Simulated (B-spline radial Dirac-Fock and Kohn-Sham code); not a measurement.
**X-ray scattering factor of Am⁶¹⁺**

System: Am⁶¹⁺, configuration [Ar] 3d10 4s2 4p4.

The computed values come from a radial B-spline solver: Dirac-Fock orbitals of the configuration average with a finite nucleus. f₀ is the Fourier transform of the spherical electron density, S the Waller-Hartree incoherent function, and s = sin θ/λ.

| s (Å⁻¹) | f₀ | S |
| --- | --- | --- |
| 0 | 34.000 | 0.000 |
| 0.05 | 33.983 | 0.018 |
| 0.1 | 33.930 | 0.072 |
| 0.15 | 33.843 | 0.161 |
| 0.2 | 33.722 | 0.284 |
| 0.25 | 33.568 | 0.441 |
| 0.3 | 33.381 | 0.629 |
| 0.35 | 33.162 | 0.846 |
| 0.4 | 32.914 | 1.091 |
| 0.45 | 32.636 | 1.361 |
| 0.5 | 32.331 | 1.654 |
| 0.6 | 31.646 | 2.298 |
| 0.7 | 30.871 | 3.003 |
| 0.8 | 30.023 | 3.751 |
| 0.9 | 29.117 | 4.522 |
| 1 | 28.169 | 5.304 |
| 1.1 | 27.192 | 6.085 |
| 1.2 | 26.202 | 6.854 |
| 1.4 | 24.229 | 8.340 |
| 1.6 | 22.331 | 9.736 |
| 1.8 | 20.558 | 11.034 |
| 2 | 18.936 | 12.235 |
| 2.5 | 15.535 | 14.859 |
| 3 | 12.874 | 17.052 |
| 3.5 | 10.722 | 18.958 |
| 4 | 8.977 | 20.655 |
| 5 | 6.606 | 23.515 |
| 6 | 5.381 | 25.711 |

f₀ starts at the number of electrons, 34, and has fallen to half at s ≈ 2.28 Å⁻¹. The sum of ⟨r²⟩ over the electrons is 0.9500 bohr².
